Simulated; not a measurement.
Bh, configuration [Rn] 5f14 6d3 7s2 7p2 (not the ground configuration).

Calculated with a radial shooting solver on a logarithmic mesh with Libxc functionals: Dirac Kohn-Sham, LDA (Slater exchange, Perdew-Wang correlation), spin-unpolarised, spherical densities, finite nucleus; open shells are shared between the two j in proportion to 2j + 1; Fermi nuclear charge, rms radius 5.97 fm (estimated from 0.836 A^(1/3) + 0.57 fm).

Energy parts (eV):
part                       energy
total                 -1136682.24
kinetic                1545843.86
electron-nucleus      -3076996.41
Hartree                 411346.07
exchange-correlation    -16875.76

Orbitals (lengths in bohr, moments of r in powers of bohr; <r^-3> diverges for s and p1/2; r(90%) holds 90 % of the orbital's charge):
orbital      occ.  eigenvalue (eV)  <r^-3>      <r^2>       <r^4>  r(90%)  small-component weight
1s1/2           2        -169134.1       -  0.0001654   8.355e-08  0.0202                1.83e-01
2s1/2           2        -33617.85       -   0.002369  0.00001035  0.0707                4.46e-02
2p1/2           2        -32687.37       -   0.001556   5.535e-06  0.0600                4.51e-02
2p3/2           4        -24305.98   62060   0.002705  0.00001446  0.0767                3.52e-02
3s1/2           2        -8887.442       -    0.01553   0.0003701   0.172                1.56e-02
3p1/2           2        -8438.296       -    0.01365   0.0003019   0.164                1.57e-02
3p3/2           4        -6433.458   16490    0.01963   0.0006037   0.195                1.27e-02
3d3/2           4        -5725.301    2979    0.01444   0.0003670   0.173                1.26e-02
3d5/2           6        -5363.085    2063    0.01597   0.0004403   0.181                1.20e-02
4s1/2           2        -2468.962       -    0.07015    0.007041   0.357                6.00e-03
4p1/2           2        -2252.977       -    0.06841    0.006854   0.355                5.92e-03
4p3/2           4        -1692.331    4718    0.09308     0.01253   0.413                4.78e-03
4d3/2           4        -1353.168   827.1    0.08914     0.01210   0.411                4.56e-03
4d5/2           6        -1258.342   553.1    0.09634     0.01406   0.426                4.31e-03
4f5/2           6        -811.5556   148.0    0.08411     0.01205   0.412                3.97e-03
4f7/2           8        -784.2116   135.2    0.08732     0.01292   0.419                3.86e-03
5s1/2           2        -610.5445       -     0.2766      0.1065   0.700                2.21e-03
5p1/2           2        -516.6755       -     0.2897      0.1187   0.721                2.10e-03
5p3/2           4        -361.6621    1295     0.3936      0.2194   0.840                1.64e-03
5d3/2           4        -224.4890   200.6     0.4568      0.3091   0.918                1.41e-03
5d5/2           6        -202.0517   131.0     0.4964      0.3658   0.957                1.31e-03
6s1/2           2        -103.8269       -      1.239       2.174    1.49                5.91e-04
6p1/2           2         -72.6985       -      1.462       3.111    1.63                5.01e-04
5f5/2           6         -44.8695   23.16     0.7933       1.130    1.26                8.59e-04
6p3/2           4         -44.5376   219.0      2.164       6.930    1.99                3.40e-04
5f7/2           8         -40.7653   20.64     0.8376       1.272    1.30                8.20e-04
7s1/2           2         -10.9921       -      8.084       99.35    3.89                9.04e-05
6d3/2         1.2         -10.8152   18.70      4.301       32.17    2.92                1.73e-04
6d5/2         1.8          -8.8176   11.30      4.976       43.91    3.15                1.50e-04
7p1/2    0.666667          -5.0646       -      12.86       269.9    5.00                5.57e-05
7p3/2     1.33333          -2.6943   16.76      21.94       800.8    6.57                3.16e-05

The highest occupied level is 7p3/2 at -2.694 eV. Summed over all electrons, <r^2> = 104.2 bohr^2, which gives a Langevin (diamagnetic) susceptibility term of -82.6 x 10^-6 cm^3/mol.

Cost: the calculation behind this took 0.22 s of wall time on one thread (processor not recorded).
